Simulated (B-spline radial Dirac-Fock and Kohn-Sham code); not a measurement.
**Hs⁶⁺ 5d5/2: cross section and angular parameters**

System: hassium as Hs⁶⁺, [Rn] 5f14 6d2 (predicted ground configuration); threshold 296.3 eV (orbital energy of the model). These are calculated numbers from a radial finite-basis atomic code; the model is Dirac-Hartree-Slater photoionisation with a Latter tail; cross sections with all multipoles, angular parameters from the dipole term and its interference with E2.

Input file task.json (cfg lists n, l and occupation; rrms is the nuclear radius in fm):

```json
{"items": [{
  "Z": 108,
  "q": 6,
  "cfg": [[1, 0, 2], [2, 0, 2], [2, 1, 6], [3, 0, 2], [3, 1, 6], [3, 2, 10], [4, 0, 2], [4, 1, 6], [4, 2, 10], [4, 3, 14], [5, 0, 2], [5, 1, 6], [5, 2, 10], [5, 3, 14], [6, 0, 2], [6, 1, 6], [6, 2, 2]],
  "A": 269,
  "rrms": 5.9666,
  "do": "xps",
  "hv": [56.7, 60, 80, 83.2, 92.9, 150, 169.0, 213.0, 246.0, 250.0, 289.0, 304.0, 330.0, 332.0, 333.0, 524.0, 931.0, 1000, 1810.0, 1980.0, 2000, 2470.0, 2530.0, 4020.0, 4100.0, 5414.7, 12000, 12300.0, 13000.0, 15000]
}]}
```

Command: `python xray2_run.py task.json out`

```
hν (eV)  σ (kb)       β       γ      δ
    330     201   0.123  -0.851  0.206
    332     199   0.080  -0.770  0.192
    333     197   0.058  -0.729  0.184
    524     174  -0.486  -0.122  0.064
    931     139   0.636   0.275  0.059
   1000     131   0.729   0.294  0.049
   1810    62.1   1.225   0.123  0.002
   1980    53.9   1.269   0.079  0.001
   2000       ?       ?       ?      ?
   2470    37.0   1.352  -0.007  0.001
   2530    35.4   1.359  -0.013  0.002
   4020    14.1   1.435   0.002  0.018
   4100    13.6   1.436   0.009  0.019
 5414.7    7.28   1.436   0.174  0.036
  12000   0.925   1.299   1.157  0.122
  12300   0.862   1.292   1.197  0.126
  13000   0.735   1.277   1.286  0.136
  15000   0.484   1.234   1.524  0.163
```

**Question.** Give the values at 2000 eV.

**Answer.** σ = 53.1 kb, β = 1.273, γ = 0.075, δ = 0.000.
